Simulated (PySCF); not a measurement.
Constitutional and geometric isomers with formula C2H4N2. Isolated molecules, 0 K electronic values unless said otherwise. One relaxed conformer stands for each flexible species; it need not be the lowest. Strings in code marks are SMILES.

Calculation: PBE-D3(BJ)/def2-TZVP // r2SCAN-D4/def2-TZVP in PySCF. Excitations are Tamm–Dancoff values on a coarser integration grid. The basis has no diffuse functions, so Rydberg states are missing or too high.

| species | T1 excitation (TDA) (eV) | S1 excitation (TDA) (eV) |
|---|---|---|
| `CNC#N` | 5.38 | 5.66 |
| `[H]/N=C\C=N/[H]` (N–C–C–N torsion 180°) | 2.79 | 3.52 |
| `N(=C=N)C` | 5.38 | 6.16 |
| `N=C=CN` | 2.85 | 3.34 |
| `C=N/C=N\[H]` (C–N–C–N torsion 67°) | 3.40 | 3.86 |
| `NC#CN` | 4.85 | 5.04 |
